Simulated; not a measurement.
Mulliken charges of CH₃ClSZn, SMILES `C[S][Zn][Cl]` from r2SCAN/def2-TZVPP (PBE0-D4/def2-TZVP geometry).

```csv
atom,x (Å),y (Å),z (Å),charge (e)
C1,0.544,0.788,-0.725,-0.130
S2,-0.961,0.878,0.302,-0.259
Zn3,-1.021,-1.080,1.189,0.455
Cl4,-1.094,-2.987,2.064,-0.329
H5,1.435,0.616,-0.124,0.089
H6,0.635,1.760,-1.209,0.084
H7,0.462,0.024,-1.497,0.089
```

By hand: the dipole of these point charges (1 e Å = 4.8032 D).

Σ q r = (0.296, 0.366, -0.368) e Å, of length 0.597 e Å = 2.87 D.

How does the dipole of the full density compare? (Best estimate.)

The program gave: (0.272, 0.229, -0.291) e Å, 2.21 D; the point charges give 1.30 times that, at 9° from its direction.

Point charges leave out the atoms' own dipoles, such as those of lone pairs, and Mulliken's split depends on the basis, so the two needn't agree.

Wall times of runs on this molecule (7 atoms): PBE0-D4/def2-TZVPP single point, 2 s; PBE0-D4/def2-TZVP vibrational analysis, 54 s. They ran on 4 threads of Intel Xeon 6975P-C. The hosts were shared with other jobs. The program was a development build.
